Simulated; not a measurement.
The numbers below are computed, except where a source is named.
Zr3+, 37 electrons, occupied as [Kr] 4d1. Code: a radial shooting solver on a logarithmic mesh with Libxc functionals. Model: Dirac Kohn-Sham, PBE, spin-unpolarised, spherical densities, point nucleus; open shells fill j = l - 1/2 first.

Normalised radial functions P(r) = r R(r) (large component), r in bohr:

```
   r/bohr * 4p1/2, o 4d5/2, + 5s1/2 (the largest magnitude, 0.982, reaches the edge; | marks zero, & curves that meet)
 0.001444                             &
 0.001655                             &+
 0.001911                             &+
 0.002207                             &+
 0.002528                             &+
  0.00292                             &+
 0.003372                             &+
 0.003864                             &+
 0.004462                             &+
 0.005153                             &+
 0.005904                             & +
 0.006818                             & +
 0.007874                             o*+
 0.009021                             o*+
  0.01042                             o*+
  0.01203                             o*+
  0.01379                             o*+
  0.01592                             o &
  0.01839                             o &
  0.02106                             o &
  0.02433                             o +*
   0.0281                             o + *
  0.03219                             o + *
  0.03717                             o+   *
  0.04293                             &     *
  0.04919                             +o     *
   0.0568                            +|o      *
   0.0656                           + |o      *
  0.07516                          +  | o      *
   0.0868                         +   | o      *
   0.1002                         +   |  o    *
   0.1148                         +   |   o  *
   0.1326                         +   |    &
   0.1532                          +  | *   o
   0.1755                            &|      o
   0.2027                        *    |+       o
   0.2341                    *        |  +     o
   0.2682                 *           |    +    o
   0.3097               *             |     +   o
   0.3577               *             |     +  o
   0.4098                 *           |    +  o
   0.4732                      *      |  + o
   0.5465                            &| o
   0.6262                         + o |     *
   0.7231                     +o      |             *
   0.8351                  o+         |                   *
   0.9568              o    +         |                        *
    1.105           o         +       |                          *
    1.276        o                +   |                          *
    1.462       o                     |+                      *
    1.689        o                    |      +            *
     1.95          o                  |            +*
    2.234            o                |         *      +
     2.58               o             |     *            +
     2.98                   o         |  *               +
    3.414                      o      | *             +
    3.943                         o   |*          +
    4.553                           o *       +
    5.217                            o*    +
    6.025                             & +
    6.958                             &+
    7.971                             &
    9.206                             &
```

4p1/2: eigenvalue -60.381 eV, 2 radial nodes at r = 0.167, 0.556 bohr, <r> = 1.32 bohr, 90 % of the charge inside 1.95 bohr. 4d5/2 (empty): eigenvalue -28.104 eV, 1 radial node at r = 0.580 bohr, <r> = 1.84 bohr, 90 % of the charge inside 2.84 bohr. 5s1/2 (empty): eigenvalue -24.278 eV, 4 radial nodes at r = 0.0471, 0.189, 0.533, 1.43 bohr, <r> = 2.92 bohr, 90 % of the charge inside 4.16 bohr.

Cost: the run behind this needed 0.2 s on one thread (processor not recorded).
